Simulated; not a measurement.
Reactions of C2H9BOSi, SMILES `CB[SiH2]OC`.

Computed with an electronic-structure code on PBE0-D4/def2-TZVP structures; ΔE is electronic, products minus reactants. CBS: MP2 limit from def2 TZ/QZ plus the TZ coupled-cluster correction, frozen cores. This one scheme is used for every species. Functionals use def2-TZVPP. One conformer a species, not always the lowest.

| reaction | CCSD(T)/CBS(def2) (kJ/mol) |
| --- | --- |
| `CB[SiH2]OC` + CH₃NH₂ → `CN[SiH2]OC` + `BC` | -92 |
| `CB[SiH2]OC` + `O[SiH](F)[SiH2]Cl` → `CB[SiH2][SiH2]Cl` + `CO[SiH](O)F` | -65 |
| `CB[SiH2]OC` + `C[Si]([AlH2])([SiH3])Cl` → `CO[SiH2][BH][AlH2]` + `C[Si](C)([SiH3])Cl` | ? |
| `CB[SiH2]OC` + `O[SiH](O)O` → `CO[SiH2]O[SiH](O)O` + `BC` | -157 |

Fill in the missing values. (An estimate is asked.)

The calculation gave: `CB[SiH2]OC` + `C[Si]([AlH2])([SiH3])Cl` → `CO[SiH2][BH][AlH2]` + `C[Si](C)([SiH3])Cl`: +15.1 kJ/mol.

Largest T1 diagnostic: 0.013, for `CO[SiH2][BH][AlH2]`.

Wall-clock times of runs on species here: PBE0-D4/def2-TZVP vibrational analysis (6 runs), 25 s to 3.8 min each. They ran on 2 to 4 threads of Arm Neoverse V1 (where recorded). Some shared hosts; development build.
